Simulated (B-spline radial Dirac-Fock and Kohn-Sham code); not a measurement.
## Muonic isotope shifts in radon

The computed values come from a radial B-spline solver: the Dirac equation of a negative muon with reduced mass in the field of a spherical finite nucleus, with the Uehling potential to all orders; nuclear polarisation, deformation, hyperfine structure, self-energy, higher-order vacuum polarisation, relativistic recoil and electron screening are left out. Nuclear charge: Fermi distribution (skin thickness 2.3 fm); radii from Angeli and Marinova (2013). Reference ²¹⁰Rn, radius 5.5813 fm: 2p3/2 → 1s1/2 6223 keV, 3d5/2 → 2p3/2 2716 keV.

| A | radius (fm) | δ⟨r²⟩ (fm²) | shift 2p3/2 → 1s (keV) | shift 3d5/2 → 2p3/2 (keV) |
| --- | --- | --- | --- | --- |
| 202 | 5.5521 | -0.325 | +28.71 | +3.40 |
| 204 | 5.5568 | -0.273 | +24.08 | +2.86 |
| 205 | 5.5569 | -0.272 | +23.98 | +2.85 |
| 206 | 5.564 | -0.193 | +16.99 | +2.02 |
| 207 | 5.5652 | -0.179 | +15.81 | +1.88 |
| 208 | 5.5725 | -0.098 | +8.63 | +1.03 |
| 209 | 5.5743 | -0.078 | +6.87 | +0.82 |
| 211 | 5.585 | +0.041 | -3.62 | -0.43 |
| 212 | 5.5915 | +0.114 | -9.98 | -1.19 |
| 218 | 5.654 | +0.817 | -70.62 | -8.58 |
| 219 | 5.6648 | +0.939 | -81.01 | -9.86 |
| 220 | 5.6731 | +1.033 | -88.97 | -10.84 |
| 221 | 5.6834 | +1.150 | -98.83 | -12.07 |
| 222 | 5.6915 | +1.242 | -106.57 | -13.03 |
